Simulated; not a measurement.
# Which is lower?

The two ends of one reaction step of C₂H₁₀SSi, singlet (PBE0-D4/def2-TZVP).

A:

```xyz
14
angstrom
Si -0.8020 -0.6040 0.5015
S 2.9692 0.8921 0.0155
C -0.5134 -0.8839 -1.3249
C -1.0431 1.2088 0.8903
H -1.9918 -1.3822 0.9514
H 2.3341 -0.0078 0.7838
H 0.3666 -1.1272 1.2737
H 3.3232 -0.0422 -0.8799
H -1.3755 -0.5506 -1.9081
H 0.3607 -0.3204 -1.6608
H -0.3472 -1.9412 -1.5435
H -0.1737 1.7877 0.5686
H -1.9212 1.6013 0.3710
H -1.1856 1.3694 1.9612
```

B:

```
14
angstrom
Si -0.0429 -0.2339 -0.2297
S 2.0783 0.1062 -0.1131
C -0.6193 -0.2876 -2.0039
C -0.8185 1.1719 0.7182
H -0.3580 -1.5352 0.4228
H 1.4410 -0.7739 2.8484
H 1.0781 -0.9107 3.4876
H 2.4139 -1.0249 -0.7554
H -1.6989 -0.4589 -2.0489
H -0.3964 0.6538 -2.5112
H -0.1278 -1.0937 -2.5533
H -0.5561 2.1338 0.2710
H -1.9076 1.0792 0.7093
H -0.4856 1.1739 1.7580
```

Basis: def2-TZVPP; cores frozen in the correlated methods. B3LYP uses VWN-RPA correlation.

Question: Which structure is lower at CCSD(T), and by how much? (An estimate is asked for; the value comes from the calculation.)

Answer: By the calculation: B, by 36.0 kJ/mol (electronic energy, against the other). By their contacts, A is a complex of C₂H₈Si (C[SiH2]C) + H₂S and B is a complex of C₂H₈SSi (C[SiH](C)S) + H₂.

All methods give the same order:

```json
{"method": "SPW92", "E(B) − E(A) (kJ/mol)": "-37.8"}
{"method": "PBE-D4", "E(B) − E(A) (kJ/mol)": "-43.3"}
{"method": "BLYP-D4", "E(B) − E(A) (kJ/mol)": "-39.8"}
{"method": "r2SCAN-D4", "E(B) − E(A) (kJ/mol)": "-44.4"}
{"method": "B97M-V", "E(B) − E(A) (kJ/mol)": "-37.0"}
{"method": "PBE0-D4", "E(B) − E(A) (kJ/mol)": "-41.5"}
{"method": "B3LYP-D4", "E(B) − E(A) (kJ/mol)": "-37.6"}
{"method": "r2SCAN0-D4", "E(B) − E(A) (kJ/mol)": "-42.4"}
{"method": "BHLYP-D4", "E(B) − E(A) (kJ/mol)": "-35.1"}
{"method": "CAM-B3LYP-D4", "E(B) − E(A) (kJ/mol)": "-32.5"}
{"method": "wB97X-V", "E(B) − E(A) (kJ/mol)": "-37.3"}
{"method": "wB97M-V", "E(B) − E(A) (kJ/mol)": "-39.1"}
{"method": "B2PLYP", "E(B) − E(A) (kJ/mol)": "-36.3"}
{"method": "PBE-QIDH", "E(B) − E(A) (kJ/mol)": "-41.9"}
{"method": "RPA on PBE", "E(B) − E(A) (kJ/mol)": "-31.4"}
{"method": "HF", "E(B) − E(A) (kJ/mol)": "-23.4"}
{"method": "MP2", "E(B) − E(A) (kJ/mol)": "-45.7"}
{"method": "CCSD", "E(B) − E(A) (kJ/mol)": "-32.1"}
{"method": "CCSD(T)", "E(B) − E(A) (kJ/mol)": "-36.0"}
```

The T1 diagnostic stays at or below 0.010.

For scale, one of the runs: CCSD(T)/def2-TZVPP, 286 basis functions, launched by `dft run in.yaml --threads 8 --pin off --events-out ev --progress --plain --max-ram 19148MiB`. Hardware: 8 CPU threads of an Intel Xeon Platinum 8488C, shared host. Wall time 64 s; peak host memory 8.2 GiB.
